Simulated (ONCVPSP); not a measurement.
**Pseudopotential generation for Nd (Z = 60): ONCV, PBEsol, scalar-relativistic.**

* Element: Nd
* Generator: ONCVPSP 4.0.1
* Type: optimised norm-conserving Vanderbilt (ONCV)
* Functional: PBEsol
* Relativity: scalar-relativistic
* Frozen core: [Kr] 4d10
* Valence charge: 14
* Reference configuration: 4f4 5s2 5p6 5d0.5 6s1.5
* Partial waves: 5s+6s: rc 2.45 bohr, ncon 4, nbas 7, qcut 4.2 1/bohr, 2 projectors; 5p: rc 2.65 bohr, ncon 3, nbas 7, qcut 4.5 1/bohr, 2 projectors, debl 0.5 Ha; 5d: rc 3.35 bohr, ncon 5, nbas 8, qcut 4.7 1/bohr, 2 projectors, debl 3.1 Ha; 4f: rc 0.90 bohr, ncon 3, nbas 7, qcut 21.3 1/bohr, local
* Local potential: the f channel
* Core correction: none

All-electron outer shells of the reference configuration (PBEsol, scalar-relativistic, ld1.x):

| shell | level (eV) | outermost node (bohr) | outermost maximum (bohr) |
| --- | --- | --- | --- |
| 4d | -115.97 | 0.29 | 0.62 |
| 5s | -39.83 | 0.72 | 1.32 |
| 5p | -21.48 | 0.77 | 1.50 |
| 6s | -3.29 | 1.78 | 3.83 |
| 5d | -1.57 | 0.88 | 2.27 |
| 4f | -1.18 | – | 0.67 |

**Question.** Does the generator finish with these settings?

**Answer.** No. ONCVPSP 4.0.1 stopped with "sratom123: lschfb convergence ERROR n,l,iter= 4 3 4": the all-electron bound-state solver failed for one shell.

The ONCVPSP run behind this lasted 0.08 s of wall time on one thread (processor not recorded).
